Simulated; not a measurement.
The numbers below are computed, except where a source is named.
Ionisation of the bohrium ion Bh2+, [Rn] 5f14 6d4 7s1, to Bh3+, [Rn] 5f14 6d4, under several functionals. Scalar-relativistic Kohn-Sham, spin-polarised, spherical densities, finite nucleus; open shells are filled with parallel spins first (spin-orbit coupling, left out, can overturn this in heavy ions); a radial shooting solver on a logarithmic mesh with Libxc functionals.

[
 {"functional": "PW91", "E(Bh2+) (hartree)": "-41481.7884", "Exc (hartree)": "-627.5710", "IE (eV)": "28.038", "-e(HOMO) (eV)": "22.843", "<r> HOMO (bohr)": "1.961", "IE error (eV)": "+1.338"},
 {"functional": "LDA (Slater exchange, Perdew-Zunger correlation)", "E(Bh2+) (hartree)": "-41459.3470", "Exc (hartree)": "-605.4279", "IE (eV)": "28.193", "-e(HOMO) (eV)": "22.906", "<r> HOMO (bohr)": "1.963", "IE error (eV)": "+1.493"},
 {"functional": "LDA (Slater exchange, VWN5 correlation)", "E(Bh2+) (hartree)": "-41459.3789", "Exc (hartree)": "-605.4607", "IE (eV)": "28.215", "-e(HOMO) (eV)": "22.943", "<r> HOMO (bohr)": "1.962", "IE error (eV)": "+1.515"},
 {"functional": "exchange-only LDA", "E(Bh2+) (hartree)": "-41447.7575", "Exc (hartree)": "-593.7498", "IE (eV)": "27.457", "-e(HOMO) (eV)": "21.953", "<r> HOMO (bohr)": "1.984", "IE error (eV)": "+0.757"},
 {"functional": "revPBE", "E(Bh2+) (hartree)": "-41479.7497", "Exc (hartree)": "-625.5984", "IE (eV)": "27.877", "-e(HOMO) (eV)": "22.742", "<r> HOMO (bohr)": "1.960", "IE error (eV)": "+1.177"},
 {"functional": "TASK exchange with Perdew-Wang LDA correlation", "E(Bh2+) (hartree)": "-41482.3610", "Exc (hartree)": "-619.9272", "IE (eV)": "28.569", "-e(HOMO) (eV)": "23.375", "<r> HOMO (bohr)": "1.937", "IE error (eV)": "+1.869"},
 {"functional": "exchange-only r2SCAN", "E(Bh2+) (hartree)": "-41477.2758", "Exc (hartree)": "-617.5806", "IE (eV)": "27.417", "-e(HOMO) (eV)": "22.351", "<r> HOMO (bohr)": "1.970", "IE error (eV)": "+0.717"},
 {"functional": "XLYP", "E(Bh2+) (hartree)": "-41482.2448", "Exc (hartree)": "-627.9755", "IE (eV)": "27.739", "-e(HOMO) (eV)": "22.434", "<r> HOMO (bohr)": "1.966", "IE error (eV)": "+1.039"},
 {"functional": "BLYP", "E(Bh2+) (hartree)": "-41480.4558", "Exc (hartree)": "-626.2098", "IE (eV)": "27.727", "-e(HOMO) (eV)": "22.420", "<r> HOMO (bohr)": "1.966", "IE error (eV)": "+1.027"},
 {"functional": "RPBE", "E(Bh2+) (hartree)": "-41480.0632", "Exc (hartree)": "-625.9157", "IE (eV)": "27.861", "-e(HOMO) (eV)": "22.738", "<r> HOMO (bohr)": "1.960", "IE error (eV)": "+1.161"},
 {"functional": "BP86", "E(Bh2+) (hartree)": "-41482.4703", "Exc (hartree)": "-628.2444", "IE (eV)": "28.066", "-e(HOMO) (eV)": "22.856", "<r> HOMO (bohr)": "1.962", "IE error (eV)": "+1.366"}
]

NIST Atomic Spectra Database: 26.7 eV (semi-empirical). Closest: exchange-only r2SCAN. The Delta-SCF values span 1.15 eV, the total energies 34.71 hartree. The highest occupied level is 6d. Open shells are spherical and high-spin; term and fine-structure splittings are not resolved. Spin-orbit splitting is averaged out at the scalar-relativistic level.

Run times: 22 timed runs behind this took 0.24 to 0.34 s of wall time each (median 0.3 s), on one thread (processor not recorded).
